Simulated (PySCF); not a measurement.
Isomers of C6H14O2Si.

All values: PBE0/pcSseg-1 (PySCF) at GFN2-xTB geometries, gas phase, one conformer each.

Question: Rank by the highest Hirshfeld charge on any atom, lowest value first.
A. `[CH3:1][CH2:2][C:3]1([CH2:4][CH3:5])[CH2:6][O:7][SiH2:8][O:9]1` with C1–C2–C3–C4 -59°, C2–C3–C4–C5 -60°, C2–C3–C6–O7 140°, C3–C6–O7–Si8 -19°, C6–O7–Si8–O9 7°, O7–Si8–O9–C3 9°
B. `[CH3:1][CH:2]([CH3:3])[Si:4]([OH:5])([OH:6])[CH:7]1[CH2:8][CH2:9]1` with C1–C2–Si4–O5 175°, C2–Si4–O5–H 62°, C2–Si4–O6–H 156°, C2–Si4–C7–C8 -151°
C. `[CH3:1][O:2][SiH:3]([O:4][CH3:5])[CH:6]1[CH2:7][CH2:8][CH2:9]1` with C1–O2–Si3–O4 -51°, O2–Si3–O4–C5 -174°, O2–Si3–C6–C7 -34°, Si3–C6–C7–C8 133°, C6–C7–C8–C9 -12°, C7–C8–C9–C6 12°, Si3–C6–C9–C8 -134°
D. `[CH3:1][CH:2]([CH3:3])[O:4][C@H:5]1[CH2:6][CH2:7][SiH2:8][O:9]1` with C1–C2–O4–C5 -89°, C2–O4–C5–C6 180°, O4–C5–C6–C7 77°, C5–C6–C7–Si8 30°, C6–C7–Si8–O9 -10°, C7–Si8–O9–C5 -15°
E. `[CH3:1][CH2:2][C:3](=[O:4])[SiH2:5][O:6][CH:7]([CH3:8])[CH3:9]` with C1–C2–C3–O4 -2°, C2–C3–Si5–O6 -2°, C3–Si5–O6–C7 -179°, Si5–O6–C7–C8 156°

Answer: E (+0.384 e), D (+0.400 e), C (+0.449 e), A (+0.463 e), B (+0.480 e).

Question: Rank by HOMO–LUMO gap, highest first.
A. `[CH3:1][CH2:2][C:3]1([CH2:4][CH3:5])[CH2:6][O:7][SiH2:8][O:9]1` with C1–C2–C3–C4 -59°, C2–C3–C4–C5 -60°, C2–C3–C6–O7 140°, C3–C6–O7–Si8 -19°, C6–O7–Si8–O9 7°, O7–Si8–O9–C3 9°
B. `[CH3:1][CH2:2][CH2:3][Si:4]([OH:5])([OH:6])[CH:7]1[CH2:8][CH2:9]1` with C1–C2–C3–Si4 180°, C2–C3–Si4–O5 -55°, C3–Si4–O5–H -62°, C3–Si4–O6–H -157°, C3–Si4–C7–C8 146°
C. `[CH3:1][CH:2]([CH3:3])[Si:4]([OH:5])([OH:6])[CH:7]1[CH2:8][CH2:9]1` with C1–C2–Si4–O5 175°, C2–Si4–O5–H 62°, C2–Si4–O6–H 156°, C2–Si4–C7–C8 -151°
D. `[CH3:1][CH:2]([CH3:3])[O:4][C@H:5]1[CH2:6][CH2:7][SiH2:8][O:9]1` with C1–C2–O4–C5 -89°, C2–O4–C5–C6 180°, O4–C5–C6–C7 77°, C5–C6–C7–Si8 30°, C6–C7–Si8–O9 -10°, C7–Si8–O9–C5 -15°
E. `[CH3:1][CH2:2][C:3](=[O:4])[SiH2:5][O:6][CH:7]([CH3:8])[CH3:9]` with C1–C2–C3–O4 -2°, C2–C3–Si5–O6 -2°, C3–Si5–O6–C7 -179°, Si5–O6–C7–C8 156°
F. `[CH3:1]/[CH:2]=[CH:3]/[CH2:4][Si:5]([OH:6])([OH:7])[CH2:8][CH3:9]` with C2–C3–C4–Si5 101°, C3–C4–Si5–O6 55°, C4–Si5–O6–H 62°, C4–Si5–O7–H 70°, C4–Si5–C8–C9 -58°

Answer: A (8.51 eV), D (8.30 eV), B (8.17 eV), C (8.00 eV), F (7.21 eV), E (5.80 eV).

Question: Rank by HOMO energy, highest first.
A. `[CH3:1][CH2:2][C:3]1([CH2:4][CH3:5])[CH2:6][O:7][SiH2:8][O:9]1` with C1–C2–C3–C4 -59°, C2–C3–C4–C5 -60°, C2–C3–C6–O7 140°, C3–C6–O7–Si8 -19°, C6–O7–Si8–O9 7°, O7–Si8–O9–C3 9°
B. `[CH3:1][CH2:2][CH2:3][Si:4]([OH:5])([OH:6])[CH:7]1[CH2:8][CH2:9]1` with C1–C2–C3–Si4 180°, C2–C3–Si4–O5 -55°, C3–Si4–O5–H -62°, C3–Si4–O6–H -157°, C3–Si4–C7–C8 146°
C. `[CH2:1]=[CH:2][C@H:3]([CH3:4])[Si:5]([OH:6])([OH:7])[CH2:8][CH3:9]` with C1–C2–C3–C4 -143°, C2–C3–Si5–O6 64°, C3–Si5–O6–H -177°, C3–Si5–O7–H 35°, C3–Si5–C8–C9 -178°
D. `[CH3:1]/[CH:2]=[CH:3]/[CH2:4][Si:5]([OH:6])([OH:7])[CH2:8][CH3:9]` with C2–C3–C4–Si5 101°, C3–C4–Si5–O6 55°, C4–Si5–O6–H 62°, C4–Si5–O7–H 70°, C4–Si5–C8–C9 -58°
E. `[CH3:1][CH:2]([CH3:3])[O:4][C@H:5]1[CH2:6][CH2:7][SiH2:8][O:9]1` with C1–C2–O4–C5 -89°, C2–O4–C5–C6 180°, O4–C5–C6–C7 77°, C5–C6–C7–Si8 30°, C6–C7–Si8–O9 -10°, C7–Si8–O9–C5 -15°
F. `[CH3:1][CH:2]([CH3:3])[Si:4]([OH:5])([OH:6])[CH:7]1[CH2:8][CH2:9]1` with C1–C2–Si4–O5 175°, C2–Si4–O5–H 62°, C2–Si4–O6–H 156°, C2–Si4–C7–C8 -151°

Answer: D (-6.59 eV), C (-6.98 eV), F (-7.34 eV), B (-7.48 eV), E (-7.65 eV), A (-7.84 eV).

All values together:

| SMILES | μ (D) | HOMO (eV) | LUMO (eV) | lowest IAO charge (e) | highest IAO charge (e) | lowest Hirshfeld charge (e) | highest Hirshfeld charge (e) |
| --- | --- | --- | --- | --- | --- | --- | --- |
| C=C[C@H](C)[Si](O)(O)CC | 0.43 | -6.98 | 0.20 | -0.795 (O) | +1.423 (Si) | -0.314 (O) | +0.479 (Si) |
| C/C=C/C[Si](O)(O)CC | 1.60 | -6.59 | 0.62 | -0.797 (O) | +1.449 (Si) | -0.315 (O) | +0.484 (Si) |
| CCC(=O)[SiH2]OC(C)C | 3.60 | -6.66 | -0.86 | -0.656 (O) | +0.941 (Si) | -0.220 (O) | +0.384 (Si) |
| CCC1(CC)CO[SiH2]O1 | 1.14 | -7.84 | 0.68 | -0.661 (O) | +1.212 (Si) | -0.246 (O) | +0.463 (Si) |
| CC(C)O[C@H]1CC[SiH2]O1 | 0.45 | -7.65 | 0.64 | -0.659 (O) | +0.981 (Si) | -0.236 (O) | +0.400 (Si) |
| CCC[Si](O)(O)C1CC1 | 1.64 | -7.48 | 0.69 | -0.798 (O) | +1.447 (Si) | -0.308 (O) | +0.485 (Si) |
| CC(C)[Si](O)(O)C1CC1 | 1.59 | -7.34 | 0.66 | -0.795 (O) | +1.441 (Si) | -0.309 (O) | +0.480 (Si) |
| CO[SiH](OC)C1CCC1 | 1.14 | -7.31 | 1.13 | -0.649 (O) | +1.316 (Si) | -0.230 (O) | +0.449 (Si) |
| CC(C)(C)CC(=O)O[SiH3] | 1.71 | -7.98 | -0.01 | -0.588 (O) | +0.850 (Si) | -0.242 (O) | +0.387 (Si) |

Conformers: `[CH2:1]=[CH:2][C@H:3]([CH3:4])[Si:5]([OH:6])([OH:7])[CH2:8][CH3:9]` with C1–C2–C3–C4 -143°, C2–C3–Si5–O6 64°, C3–Si5–O6–H -177°, C3–Si5–O7–H 35°, C3–Si5–C8–C9 -178°; `[CH3:1]/[CH:2]=[CH:3]/[CH2:4][Si:5]([OH:6])([OH:7])[CH2:8][CH3:9]` with C2–C3–C4–Si5 101°, C3–C4–Si5–O6 55°, C4–Si5–O6–H 62°, C4–Si5–O7–H 70°, C4–Si5–C8–C9 -58°; `[CH3:1][CH2:2][C:3](=[O:4])[SiH2:5][O:6][CH:7]([CH3:8])[CH3:9]` with C1–C2–C3–O4 -2°, C2–C3–Si5–O6 -2°, C3–Si5–O6–C7 -179°, Si5–O6–C7–C8 156°; `[CH3:1][CH2:2][C:3]1([CH2:4][CH3:5])[CH2:6][O:7][SiH2:8][O:9]1` with C1–C2–C3–C4 -59°, C2–C3–C4–C5 -60°, C2–C3–C6–O7 140°, C3–C6–O7–Si8 -19°, C6–O7–Si8–O9 7°, O7–Si8–O9–C3 9°; `[CH3:1][CH:2]([CH3:3])[O:4][C@H:5]1[CH2:6][CH2:7][SiH2:8][O:9]1` with C1–C2–O4–C5 -89°, C2–O4–C5–C6 180°, O4–C5–C6–C7 77°, C5–C6–C7–Si8 30°, C6–C7–Si8–O9 -10°, C7–Si8–O9–C5 -15°; `[CH3:1][CH2:2][CH2:3][Si:4]([OH:5])([OH:6])[CH:7]1[CH2:8][CH2:9]1` with C1–C2–C3–Si4 180°, C2–C3–Si4–O5 -55°, C3–Si4–O5–H -62°, C3–Si4–O6–H -157°, C3–Si4–C7–C8 146°; `[CH3:1][CH:2]([CH3:3])[Si:4]([OH:5])([OH:6])[CH:7]1[CH2:8][CH2:9]1` with C1–C2–Si4–O5 175°, C2–Si4–O5–H 62°, C2–Si4–O6–H 156°, C2–Si4–C7–C8 -151°; `[CH3:1][O:2][SiH:3]([O:4][CH3:5])[CH:6]1[CH2:7][CH2:8][CH2:9]1` with C1–O2–Si3–O4 -51°, O2–Si3–O4–C5 -174°, O2–Si3–C6–C7 -34°, Si3–C6–C7–C8 133°, C6–C7–C8–C9 -12°, C7–C8–C9–C6 12°, Si3–C6–C9–C8 -134°; `[CH3:1][C:2]([CH3:3])([CH3:4])[CH2:5][C:6](=[O:7])[O:8][SiH3:9]` with C2–C5–C6–O7 77°, C5–C6–O8–Si9 175°.

Run times: 9 timed runs behind this (PBE0/pcSseg-1 NMR shielding; inputs of 23 atoms) needed 41 s to 2.3 min of wall time each (median 56 s), on one thread of various AMD EPYC, Arm Neoverse and Intel Xeon processors. The hosts were shared with other jobs.
